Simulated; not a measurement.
## Molecular dynamics of BBrH$_{4}$

input.yaml

```yaml
crystal:
  periodic: [false, false, false]
  atoms:
    - { symbol: B, position_ang: [0.007546, -0.10753, 0.124138] }
    - { symbol: H, position_ang: [0.000564, 0.282286, 1.323653] }
    - { symbol: H, position_ang: [1.069116, 0.057665, -0.402807] }
    - { symbol: H, position_ang: [-1.06774, -0.013733, -0.392397] }
    - { symbol: Br, position_ang: [0.086294, -2.386218, 0.743834] }
    - { symbol: H, position_ang: [0.04022, -0.917771, 1.39278] }
basis:
  gaussian: { orbitals: def2-SVP }
hamiltonian:
  xc: b3lyp
md:
  timestep: 0.5
  n_steps: 200
  ensemble: nve
  temperature: 300.0
  initial_velocities: maxwell_boltzmann
  seed: 5070
```

Command:

```bash
$ dft run input.yaml --threads 1 --pin off --max-ram 2048MiB --backend cpu --events-out ev --progress --plain --runs-dir out
```

It starts at the highest image of a converged band, a first-order saddle point between two minima.

Output, in part (one step line in 4, the closing report, with atoms numbered from 0):

```
md step     0: t =     0.00 fs  T =   300.0 K  F+E_penalty+E_count = -70778.40016991 eV  E_kin = 0.155112 eV  conserved = -70778.24505792 eV  (23 SCF iters)
md step     4: t =     2.00 fs  T =   211.9 K  F+E_penalty+E_count = -70778.35405284 eV  E_kin = 0.109561 eV  conserved = -70778.24449213 eV  (27 SCF iters)
md step     8: t =     4.00 fs  T =   150.6 K  F+E_penalty+E_count = -70778.32212204 eV  E_kin = 0.077883 eV  conserved = -70778.24423862 eV  (27 SCF iters)
md step    12: t =     6.00 fs  T =   216.3 K  F+E_penalty+E_count = -70778.35669204 eV  E_kin = 0.111820 eV  conserved = -70778.24487192 eV  (27 SCF iters)
md step    16: t =     8.00 fs  T =   181.5 K  F+E_penalty+E_count = -70778.33853736 eV  E_kin = 0.093868 eV  conserved = -70778.24466918 eV  (27 SCF iters)
md step    20: t =    10.00 fs  T =   133.5 K  F+E_penalty+E_count = -70778.31311259 eV  E_kin = 0.069024 eV  conserved = -70778.24408883 eV  (28 SCF iters)
md step    24: t =    12.00 fs  T =   262.7 K  F+E_penalty+E_count = -70778.38065426 eV  E_kin = 0.135848 eV  conserved = -70778.24480637 eV  (28 SCF iters)
md step    28: t =    14.00 fs  T =   331.2 K  F+E_penalty+E_count = -70778.41591165 eV  E_kin = 0.171219 eV  conserved = -70778.24469247 eV  (27 SCF iters)
md step    32: t =    16.00 fs  T =   361.0 K  F+E_penalty+E_count = -70778.43086074 eV  E_kin = 0.186639 eV  conserved = -70778.24422194 eV  (28 SCF iters)
md step    36: t =    18.00 fs  T =   539.0 K  F+E_penalty+E_count = -70778.52323482 eV  E_kin = 0.278666 eV  conserved = -70778.24456908 eV  (27 SCF iters)
md step    40: t =    20.00 fs  T =   725.9 K  F+E_penalty+E_count = -70778.62032499 eV  E_kin = 0.375325 eV  conserved = -70778.24500016 eV  (27 SCF iters)
md step    44: t =    22.00 fs  T =   787.9 K  F+E_penalty+E_count = -70778.65161303 eV  E_kin = 0.407378 eV  conserved = -70778.24423524 eV  (27 SCF iters)
md step    48: t =    24.00 fs  T =   965.3 K  F+E_penalty+E_count = -70778.74383064 eV  E_kin = 0.499083 eV  conserved = -70778.24474766 eV  (27 SCF iters)
md step    52: t =    26.00 fs  T =  1107.1 K  F+E_penalty+E_count = -70778.81726639 eV  E_kin = 0.572435 eV  conserved = -70778.24483129 eV  (27 SCF iters)
md step    56: t =    28.00 fs  T =  1171.5 K  F+E_penalty+E_count = -70778.85021802 eV  E_kin = 0.605715 eV  conserved = -70778.24450324 eV  (28 SCF iters)
md step    60: t =    30.00 fs  T =  1295.9 K  F+E_penalty+E_count = -70778.91454776 eV  E_kin = 0.670044 eV  conserved = -70778.24450358 eV  (27 SCF iters)
md step    64: t =    32.00 fs  T =  1456.9 K  F+E_penalty+E_count = -70778.99838935 eV  E_kin = 0.753266 eV  conserved = -70778.24512381 eV  (27 SCF iters)
md step    68: t =    34.00 fs  T =  1440.7 K  F+E_penalty+E_count = -70778.98961749 eV  E_kin = 0.744915 eV  conserved = -70778.24470232 eV  (24 SCF iters)
md step    72: t =    36.00 fs  T =  1400.3 K  F+E_penalty+E_count = -70778.96866118 eV  E_kin = 0.724023 eV  conserved = -70778.24463802 eV  (27 SCF iters)
md step    76: t =    38.00 fs  T =  1385.6 K  F+E_penalty+E_count = -70778.96145226 eV  E_kin = 0.716426 eV  conserved = -70778.24502624 eV  (27 SCF iters)
md step    80: t =    40.00 fs  T =  1252.6 K  F+E_penalty+E_count = -70778.89237975 eV  E_kin = 0.647625 eV  conserved = -70778.24475439 eV  (27 SCF iters)
md step    84: t =    42.00 fs  T =  1132.5 K  F+E_penalty+E_count = -70778.82965810 eV  E_kin = 0.585552 eV  conserved = -70778.24410659 eV  (27 SCF iters)
md step    88: t =    44.00 fs  T =  1224.2 K  F+E_penalty+E_count = -70778.87786411 eV  E_kin = 0.632975 eV  conserved = -70778.24488943 eV  (27 SCF iters)
md step    92: t =    46.00 fs  T =  1312.1 K  F+E_penalty+E_count = -70778.92307152 eV  E_kin = 0.678393 eV  conserved = -70778.24467868 eV  (28 SCF iters)
md step    96: t =    48.00 fs  T =  1414.2 K  F+E_penalty+E_count = -70778.97579811 eV  E_kin = 0.731222 eV  conserved = -70778.24457641 eV  (28 SCF iters)
md step   100: t =    50.00 fs  T =  1587.7 K  F+E_penalty+E_count = -70779.06560419 eV  E_kin = 0.820885 eV  conserved = -70778.24471915 eV  (29 SCF iters)
md step   104: t =    52.00 fs  T =  1704.2 K  F+E_penalty+E_count = -70779.12631730 eV  E_kin = 0.881134 eV  conserved = -70778.24518366 eV  (29 SCF iters)
md step   108: t =    54.00 fs  T =  1666.2 K  F+E_penalty+E_count = -70779.10581921 eV  E_kin = 0.861476 eV  conserved = -70778.24434359 eV  (28 SCF iters)
md step   112: t =    56.00 fs  T =  1716.1 K  F+E_penalty+E_count = -70779.13219104 eV  E_kin = 0.887277 eV  conserved = -70778.24491359 eV  (31 SCF iters)
md step   116: t =    58.00 fs  T =  1704.1 K  F+E_penalty+E_count = -70779.12597299 eV  E_kin = 0.881109 eV  conserved = -70778.24486366 eV  (31 SCF iters)
md step   120: t =    60.00 fs  T =  1577.2 K  F+E_penalty+E_count = -70779.06009014 eV  E_kin = 0.815467 eV  conserved = -70778.24462325 eV  (26 SCF iters)
md step   124: t =    62.00 fs  T =  1479.7 K  F+E_penalty+E_count = -70779.00953767 eV  E_kin = 0.765077 eV  conserved = -70778.24446072 eV  (25 SCF iters)
md step   128: t =    64.00 fs  T =  1438.6 K  F+E_penalty+E_count = -70778.98890276 eV  E_kin = 0.743810 eV  conserved = -70778.24509286 eV  (32 SCF iters)
md step   132: t =    66.00 fs  T =  1275.6 K  F+E_penalty+E_count = -70778.90392462 eV  E_kin = 0.659512 eV  conserved = -70778.24441249 eV  (25 SCF iters)
md step   136: t =    68.00 fs  T =  1199.5 K  F+E_penalty+E_count = -70778.86454003 eV  E_kin = 0.620176 eV  conserved = -70778.24436374 eV  (24 SCF iters)
md step   140: t =    70.00 fs  T =  1251.4 K  F+E_penalty+E_count = -70778.89187432 eV  E_kin = 0.647048 eV  conserved = -70778.24482660 eV  (27 SCF iters)
md step   144: t =    72.00 fs  T =  1254.3 K  F+E_penalty+E_count = -70778.89320089 eV  E_kin = 0.648520 eV  conserved = -70778.24468089 eV  (25 SCF iters)
md step   148: t =    74.00 fs  T =  1271.9 K  F+E_penalty+E_count = -70778.90196145 eV  E_kin = 0.657640 eV  conserved = -70778.24432122 eV  (25 SCF iters)
md step   152: t =    76.00 fs  T =  1436.5 K  F+E_penalty+E_count = -70778.98748355 eV  E_kin = 0.742709 eV  conserved = -70778.24477449 eV  (25 SCF iters)
md step   156: t =    78.00 fs  T =  1571.5 K  F+E_penalty+E_count = -70779.05737206 eV  E_kin = 0.812510 eV  conserved = -70778.24486169 eV  (24 SCF iters)
md step   160: t =    80.00 fs  T =  1652.2 K  F+E_penalty+E_count = -70779.09858146 eV  E_kin = 0.854279 eV  conserved = -70778.24430280 eV  (25 SCF iters)
md step   164: t =    82.00 fs  T =  1828.9 K  F+E_penalty+E_count = -70779.19069107 eV  E_kin = 0.945639 eV  conserved = -70778.24505247 eV  (28 SCF iters)
md step   168: t =    84.00 fs  T =  1885.4 K  F+E_penalty+E_count = -70779.21987286 eV  E_kin = 0.974803 eV  conserved = -70778.24507028 eV  (27 SCF iters)
md step   172: t =    86.00 fs  T =  1756.8 K  F+E_penalty+E_count = -70779.15323398 eV  E_kin = 0.908335 eV  conserved = -70778.24489888 eV  (27 SCF iters)
md step   176: t =    88.00 fs  T =  1556.5 K  F+E_penalty+E_count = -70779.04926941 eV  E_kin = 0.804749 eV  conserved = -70778.24452083 eV  (28 SCF iters)
md step   180: t =    90.00 fs  T =  1373.4 K  F+E_penalty+E_count = -70778.95506390 eV  E_kin = 0.710115 eV  conserved = -70778.24494868 eV  (28 SCF iters)
md step   184: t =    92.00 fs  T =  1171.1 K  F+E_penalty+E_count = -70778.84950675 eV  E_kin = 0.605497 eV  conserved = -70778.24400981 eV  (23 SCF iters)
md step   188: t =    94.00 fs  T =  1238.5 K  F+E_penalty+E_count = -70778.88488752 eV  E_kin = 0.640356 eV  conserved = -70778.24453144 eV  (23 SCF iters)
md step   192: t =    96.00 fs  T =  1443.7 K  F+E_penalty+E_count = -70778.99117781 eV  E_kin = 0.746443 eV  conserved = -70778.24473464 eV  (28 SCF iters)
md step   196: t =    98.00 fs  T =  1608.7 K  F+E_penalty+E_count = -70779.07666694 eV  E_kin = 0.831743 eV  conserved = -70778.24492440 eV  (28 SCF iters)
md step   200: t =   100.00 fs  T =  1694.9 K  F+E_penalty+E_count = -70779.12098457 eV  E_kin = 0.876329 eV  conserved = -70778.24465534 eV  (23 SCF iters)
Total energy: -70779.12126512 eV, -2601.0847306817 hartree
Atom 0 at     0.084843    -0.749361    -0.121781 Å, force     0.322362     0.134337    -0.654141 eV/Å
Atom 1 at    -0.524594     3.406211     4.831925 Å, force     0.080844     0.692117    -0.405788 eV/Å
Atom 2 at     0.995954    -0.658140    -0.862758 Å, force     0.304285     0.694392    -0.428572 eV/Å
Atom 3 at    -0.809911    -0.028653     0.083972 Å, force    -0.454841     0.724257     0.078412 eV/Å
Atom 4 at     0.086263    -2.392628     0.694240 Å, force    -0.171824    -1.552956     1.004291 eV/Å
Atom 5 at    -0.445776     4.080257     4.436677 Å, force    -0.080826    -0.692147     0.405798 eV/Å
Dipole moment:    -0.001662     0.054078    -0.013993 e Å
```

All steps were run. The conserved energy stayed within 0.18 meV per atom of its start (net change 0.067 meV per atom), so the integration is sound. The kinetic energy rose, since the run started high on the potential surface and went downhill. It ends in pieces (BBrH2 + H2), so much of that is their flight and rotation, not heat. A run of 0.1 ps of so small a system gives no equilibrium averages. The orbitals stay closed-shell, which can raise the energy where a bond breaks towards radicals; this wasn't checked here.

Between its relaxed ends the band would form B1–Br5, H2–H6 and break B1–H2, Br5–H6. These pairs go: B1–Br5 2.36 → 1.83 Å, H2–H6 1.20 → 0.79 Å, B1–H2 1.26 → 6.49 Å, Br5–H6 1.61 → 7.50 Å. In the last frame they stand as after the step (other bonds may differ from the relaxed reactants and products). It ends as BBrH2 + H2. Pairs count as bonded within 1.25 times the sum of covalent radii (0.12 Å more for H–H).

Last frame:

```xyz
6
Properties=species:S:1:pos:R:3
B 0.085 -0.749 -0.122
H -0.525 3.406 4.832
H 0.996 -0.658 -0.863
H -0.810 -0.029 0.084
Br 0.086 -2.393 0.694
H -0.446 4.080 4.437
```

The run took 5.3 min on 1 thread of Intel(R) Xeon(R) Platinum 8488C (Sapphire Rapids) (shared host), peak memory 0.13 GiB.
